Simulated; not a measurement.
Au(PMe2H)Me (C₃H₁₀AuP), relaxed as a singlet with RKS PBE0-D4/def2-SVP, starting from the GFN2-xTB geometry. Force threshold 0.02 eV/Å.

In the def2 sets Au takes a core potential; there is no spin–orbit coupling. The relaxation made no stability test and no search for a lower SCF solution. No other spin state of charge 0 was run. Another isomer (singlet) lies 0.32 eV lower at PBE0-D4/def2-TZVP; other spin states weren't run for this one.

Start:

| atom | x (Å) | y (Å) | z (Å) |
| --- | --- | --- | --- |
| Au1 | 0.554 | 0.917 | 1.042 |
| C2 | 0.596 | -0.776 | -1.920 |
| C3 | -1.944 | -0.664 | -0.670 |
| C4 | 1.473 | 1.130 | 2.868 |
| P5 | -0.458 | 0.361 | -0.952 |
| H6 | -0.949 | 1.122 | -2.017 |
| H7 | 1.460 | -0.230 | -2.295 |
| H8 | 0.048 | -1.218 | -2.752 |
| H9 | 0.947 | -1.562 | -1.250 |
| H10 | -1.683 | -1.446 | 0.044 |
| H11 | -2.727 | -0.045 | -0.232 |
| H12 | -2.302 | -1.113 | -1.596 |
| H13 | 1.708 | 0.178 | 3.338 |
| H14 | 0.863 | 1.674 | 3.586 |
| H15 | 2.414 | 1.672 | 2.805 |

Q: Estimate the energy that the relaxation releases and the steps that it takes.

A: 0.14 eV, in 8 steps; 20 s on 4 threads of Arm Neoverse V1 on a shared host. No frequencies were taken in this run, so the end may be a saddle point.

Q: Does the start keep its bonding?

A: By distances, no bond broke or formed. The bond that changes most is Au1–P5, from 2.30 to 2.33 Å (atoms count from 1).

Q: Predict the relaxed structure.

A: 
```tsv
atom	x (Å)	y (Å)	z (Å)
Au1	0.607	0.765	1.157
C2	0.586	-0.842	-2.000
C3	-2.003	-0.724	-0.719
C4	1.513	1.244	2.944
P5	-0.416	0.180	-0.858
H6	-0.791	1.252	-1.712
H7	1.507	-0.297	-2.253
H8	0.040	-1.086	-2.923
H9	0.872	-1.771	-1.486
H10	-1.835	-1.648	-0.146
H11	-2.720	-0.106	-0.161
H12	-2.423	-0.975	-1.704
H13	1.798	0.335	3.501
H14	0.837	1.835	3.584
H15	2.427	1.838	2.777
```
Bond lengths: 2 × C–P 1.83 Å; 1 × Au–P 2.33 Å; 1 × Au–C 2.06 Å; 9 × C–H 1.10 Å; 1 × H–P 1.42 Å.
